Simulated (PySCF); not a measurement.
Match the calculated data to a structure.

All candidates are C2H14SSi4.

| technique | computed result |
| --- | --- |
| 13C NMR | chemical shifts (computed TMS as zero) by class: 19.0 (1 C), -8.0 (1 C) ppm [GIAO PBE0/pcSseg-1] |
| 1H NMR | chemical shifts (computed TMS as zero) by class: 4.78 (1 H), 4.48 (1 H), 4.27 (1 H), 3.61 (3 H), 3.50 (1 H), 3.44 (1 H), 2.11 (3 H), 0.32 (3 H) ppm [GIAO PBE0/pcSseg-1] |
| NMR, other nuclei | isotropic shieldings of nuclei other than C and H, by class: 393 (1 Si), 432 (1 Si), 464 (1 Si), 473 (1 Si), 726 (1 S) ppm [GIAO PBE0/pcSseg-1] |
| Dipole | 1.00 D [PBE0/pcSseg-1] |
| Rotational structure | rotational constants A, B, C: 1.104, 0.628, 0.478 GHz [GFN2-xTB] |

The electronic properties come from PySCF, for the isolated species, density fitting. Levels stand in brackets. One conformer (not necessarily the lowest) at the GFN2-xTB geometry, without solvent, vibrations or thermal averaging. NMR values are class means; diastereotopic atoms form classes of their own.

Problem. Which candidate is it?
A. `CS[SiH2][Si@H](C)[SiH2][SiH3]`
B. `CS[SiH2][Si](C)([SiH3])[SiH3]`
C. `CCS[Si]([SiH3])([SiH3])[SiH3]`
D. `[SiH3]C[C@H]([SiH3])[SiH2]S[SiH3]`
E. `[SiH3]CS[SiH2]C([SiH3])[SiH3]`

Solution. A. It is `CS[SiH2][Si@H](C)[SiH2][SiH3]`. Numbering: `[CH3:1][S:2][SiH2:3][Si@H:4]([CH3:5])[SiH2:6][SiH3:7]`. Its formula, C2H14SSi4, gives 0 degrees of unsaturation, so no ring and no π bond. 2 carbons fall into 2 classes; from least to most shielded: S-methyl carbon [C1] (19.0 ppm), Si-methyl carbon [C5] (-8.0 ppm). Hydrogen classes from least to most shielded: 1 H on an SiH2 silicon, Si3 (4.78 ppm), 1 H on an SiH2 silicon, Si3 (4.48 ppm), 1 H on an SiH silicon, Si4 (4.27 ppm), 3 H on an SiH3 silicon, Si7 (3.61 ppm), 1 H on an SiH2 silicon, Si6 (3.50 ppm), 1 H on an SiH2 silicon, Si6 (3.44 ppm), 3 H on an S-methyl carbon, C1 (2.11 ppm), 3 H on an Si-methyl carbon, C5 (0.32 ppm). The other shieldings belong to: 393 ppm, SiH2 silicon [Si3]; 432 ppm, SiH silicon [Si4]; 464 ppm, SiH3 silicon [Si7]; 473 ppm, SiH2 silicon [Si6]; 726 ppm, sulfur bonded to C and Si [S2]. The optimised geometry has point group C1 and is an asymmetric top.

The others, at the same levels:
- `CCS[Si]([SiH3])([SiH3])[SiH3]` fails: its computed 13C shifts are 33.2 (1 C), 21.6 (1 C) ppm, 1H shifts are 3.73 (9 H), 2.49 (2 H), 1.26 (3 H) ppm and rotational constant A is 0.979 GHz (against 1.104 GHz).
- `CS[SiH2][Si](C)([SiH3])[SiH3]` fails: its computed 1H shifts are 4.72 (2 H), 3.61 (6 H), 2.08 (3 H), 0.30 (3 H) ppm, rotational constant A is 1.161 GHz (against 1.104 GHz) and smallest rotational constant is 0.515 GHz (against 0.478 GHz).
- `[SiH3]CS[SiH2]C([SiH3])[SiH3]` fails: its computed 13C shifts are 8.9 (1 C), -17.7 (1 C) ppm, 1H shifts are 4.85 (2 H), 4.10 (6 H), 4.04 (3 H), 1.63 (2 H), -0.47 (1 H) ppm and rotational constant A is 2.349 GHz (against 1.104 GHz).
- `[SiH3]C[C@H]([SiH3])[SiH2]S[SiH3]` fails: its computed 13C shifts are 7.7 (1 C), 4.7 (1 C) ppm, 1H shifts are 5.19 (1 H), 4.61 (3 H), 4.61 (1 H), 4.09 (3 H), 3.94 (3 H), 1.20 (1 H), 0.80 (1 H), 0.62 (1 H) ppm and rotational constant A is 1.395 GHz (against 1.104 GHz).

Each candidate is one conformer, not necessarily the lowest. The conformers computed, where there is a choice (atom-mapped SMILES and torsion angles):
- `[CH3:1][S:2][SiH2:3][Si@H:4]([CH3:5])[SiH2:6][SiH3:7]`: C1–S2–Si3–Si4 172°, S2–Si3–Si4–C5 55°, Si3–Si4–Si6–Si7 55°
- `[CH3:1][CH2:2][S:3][Si:4]([SiH3:5])([SiH3:6])[SiH3:7]`: C1–C2–S3–Si4 71°, C2–S3–Si4–Si5 41°
- `[CH3:1][S:2][SiH2:3][Si:4]([CH3:5])([SiH3:6])[SiH3:7]`: C1–S2–Si3–Si4 -179°, S2–Si3–Si4–C5 178°
- `[SiH3:1][CH2:2][S:3][SiH2:4][CH:5]([SiH3:6])[SiH3:7]`: Si1–C2–S3–Si4 -174°, C2–S3–Si4–C5 -179°, S3–Si4–C5–Si6 -168°
- `[SiH3:1][CH2:2][C@H:3]([SiH3:4])[SiH2:5][S:6][SiH3:7]`: Si1–C2–C3–Si4 -163°, C2–C3–Si5–S6 -177°, C3–Si5–S6–Si7 179°

Time and hardware: 5 timed runs behind this (PBE0/pcSseg-1 NMR shielding; inputs of 21 atoms) took 45 s to 1.9 min of wall time each (median 58 s), on one thread of Arm Neoverse N1 or Arm Neoverse V2. The hosts were shared with other jobs, which can slow a run.
